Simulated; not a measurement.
A set of 12 reactions (group exchange), with CCSD(T)/CBS values in kJ/mol:

| reaction | ΔE |
| --- | --- |
| `C[SiH2][SiH](F)Cl` + CH₄ → `C[SiH2][SiH](C)F` + HCl | 108.0 |
| `O[SiH](Cl)[Si](O)(O)O` + CH₄ → `C[SiH](O)[Si](O)(O)O` + HCl | 113.7 |
| `[Br][Al]([Br])[Br]` + CH₄ → `[CH3][Al]([Br])[Br]` + HBr | 152.9 |
| `CC(=O)C(F)F` + SiH₄ → `O=C([SiH3])C(F)F` + CH₄ | 3.5 |
| `[OH][GeH]([OH])[F]` + `CCl` → `[OH][GeH]([F])[CH2]Cl` + H₂O | 59.8 |
| `C#C[SiH](O)F` + `[CH3][AlH2]` → `C#C[SiH](O)[AlH][CH3]` + H–F | 160.1 |
| `C[S][ZnH]` + `CC(O)Cl` → `C[S][Zn][OH]` + `CCCl` | -107.6 |
| `[SiH3]OB(S)O[SiH3]` + CH₄ → `CB(O[SiH3])O[SiH3]` + H₂S | 61.2 |
| `[NH2][SbH][OH]` + SiH₄ → `[NH2][SbH][SiH3]` + H₂O | -7.7 |
| `N=[CH][AlH][OH]` + `NC=O` → `N=CC(N)=O` + `[OH][AlH2]` | -13.4 |
| `COCCOC=O` + `BC` → `BCC=O` + `COCCO` | 42.8 |
| `CC(C)S[SiH3]` + `[NH2][GaH][NH2]` → `[CH3][Ga]([NH2])[NH2]` + `CCS[SiH3]` | -28.0 |

Gas-phase electronic energies from the program, PBE0-D4/def2-TZVP geometries. CBS: MP2 limit from def2 TZ/QZ plus the TZ coupled-cluster correction, frozen cores. This one scheme is used for every species. DFT in def2-TZVPP. B3LYP here is the variant with VWN-RPA as its local correlation; programs differ in this. def2 core potentials past Kr. For Br, Ga, Ge, Sb outer-core shells are correlated without core-valence functions, which leaves a few kJ/mol of doubt a bond. Scalar relativity is left out up to krypton. Each species was taken in one conformer, which may not be the lowest.

Give the mean, mean absolute and largest difference (level minus CCSD(T)/CBS, kJ/mol) for: PBE-D4, r2SCAN-D4, PBE0-D4, B2PLYP, PBE, B3LYP, HF/def2-TZVPP, CCSD/def2-TZVPP, CCSD(T)/def2-TZVPP, HF/def2-QZVPP, MP2/def2-QZVPP, SCS-MP2/def2-QZVPP, MP2/CBS(def2), CCSD/CBS(def2). (Estimate.)

The calculation gave: 
```json
{"level": "PBE-D4", "mean": "-0.7", "mean absolute": "6.7", "largest": "-21.7"}
{"level": "r2SCAN-D4", "mean": "4.4", "mean absolute": "5.1", "largest": "16.5"}
{"level": "PBE0-D4", "mean": "0.0", "mean absolute": "5.8", "largest": "19.1"}
{"level": "B2PLYP", "mean": "4.1", "mean absolute": "4.6", "largest": "11.3"}
{"level": "PBE", "mean": "-0.4", "mean absolute": "5.5", "largest": "18.1"}
{"level": "B3LYP", "mean": "4.0", "mean absolute": "5.4", "largest": "12.3"}
{"level": "HF/def2-TZVPP", "mean": "9.9", "mean absolute": "11.2", "largest": "33.1"}
{"level": "CCSD/def2-TZVPP", "mean": "1.2", "mean absolute": "3.3", "largest": "7.7"}
{"level": "CCSD(T)/def2-TZVPP", "mean": "0.9", "mean absolute": "3.0", "largest": "9.2"}
{"level": "HF/def2-QZVPP", "mean": "9.8", "mean absolute": "11.4", "largest": "35.6"}
{"level": "MP2/def2-QZVPP", "mean": "1.7", "mean absolute": "3.2", "largest": "-6.8"}
{"level": "SCS-MP2/def2-QZVPP", "mean": "3.0", "mean absolute": "4.1", "largest": "11.5"}
{"level": "MP2/CBS(def2)", "mean": "1.3", "mean absolute": "3.2", "largest": "-9.0"}
{"level": "CCSD/CBS(def2)", "mean": "0.2", "mean absolute": "1.6", "largest": "4.3"}
```

The largest T1 diagnostic in the set is 0.016, for `NC=O` (customary mark 0.02).

CCSD(T)/CBS is a level of theory with its own doubt, and the functionals carry their triple-zeta basis error, so these figures describe this set and don't rank the functionals.

Wall-clock times of runs on species here (2 to 15 atoms): PBE-D4/def2-TZVPP single point (41 runs), 0.2 to 7.5 s each on 2 to 4 threads, plus one NVIDIA H100 GPU for 6 of the runs; PBE0-D4/def2-TZVPP single point (41 runs), 0.15 to 11 s each on 2 to 4 threads, plus one NVIDIA H100 GPU for 6 of the runs; CCSD(T)/def2-QZVPP single point (13 runs), 0.75 s to 6.2 min each on 2 threads, plus one NVIDIA H100 GPU for 3 of the runs; CCSD(T)/def2-TZVPP single point (39 runs), 0.25 s to 16 min each on 2 to 4 threads, plus one NVIDIA H100 GPU for 9 of the runs; PBE0-D4/def2-TZVP relaxation (41 runs), 0.6 to 90 s each on 2 to 4 threads, plus one NVIDIA H100 GPU for 7 of the runs; PBE0-D4/def2-TZVP vibrational analysis (29 runs), 0.8 s to 6.6 min each on 2 to 4 threads. They ran on various AMD EPYC, Arm Neoverse and Intel Xeon processors (where recorded). Some hosts and some GPUs were shared, so the times are rough. The program was a development build.
